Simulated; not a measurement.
The dubnium ion Db3+, configuration [Rn] 5f(5/2: 5, 7/2: 8) 6d(3/2: 1, 5/2: 0) 7s2 (not the ground configuration). Method: Dirac Kohn-Sham, BLYP, spin-unpolarised, spherical densities, finite nucleus; Fermi nuclear charge, rms radius 5.96 fm (estimated from 0.836 A^(1/3) + 0.57 fm); computed with a radial shooting solver on a logarithmic mesh with Libxc functionals.

Radial electron density D(r) = 4 pi r^2 rho(r):

```
   r/bohr * D(r) (the largest magnitude, 209, reaches the edge; | marks zero)
 0.001033 |            *
 0.001212 |               *
 0.001411 |                  *
 0.001643 |                     *
 0.001913 |                        *
 0.002245 |                           *
 0.002613 |                               *
 0.003042 |                                   *
  0.00357 |                                      *
 0.004156 |                                         *
 0.004838 |                                            *
 0.005632 |                                             *
  0.00661 |                                              *
 0.007695 |                                              *
 0.008958 |                                            *
  0.01043 |                                          *
  0.01224 |                                        *
  0.01425 |                                       *
  0.01659 |                                        *
  0.01931 |                                          *
  0.02266 |                                              *
  0.02638 |                                                  *
  0.03071 |                                                     *
  0.03604 |                                                      *
  0.04195 |                                                    *
  0.04884 |                                                *
  0.05686 |                                             *
  0.06672 |                                             *
  0.07768 |                                                 *
  0.09043 |                                                      *
   0.1053 |                                                      *
   0.1235 |                                                *
   0.1438 |                                        *
   0.1674 |                                    *
   0.1965 |                                      *
   0.2287 |                                         *
   0.2663 |                                       *
     0.31 |                              *
   0.3638 |                     *
   0.4235 |                *
    0.493 |               *
    0.574 |               *
   0.6735 |             *
   0.7841 |          *
   0.9128 |       *
    1.063 |     *
    1.247 |   *
    1.452 |  *
     1.69 | *
    1.983 |*
    2.309 |*
    2.688 *
    3.129 *
    3.672 *
    4.275 *
    4.977 *
    5.794 *
    6.799 *
```

D(r) has 5 maxima, at r = 0.00666, 0.0343, 0.0980, 0.234, 0.530 bohr, and minima at 0.0148, 0.0601, 0.170, 0.481 bohr, inside which lie 2.16, 10.65, 30.31, 64.12 electrons.

Time and hardware: the run behind this took 0.28 s of wall time on one thread (processor not recorded).
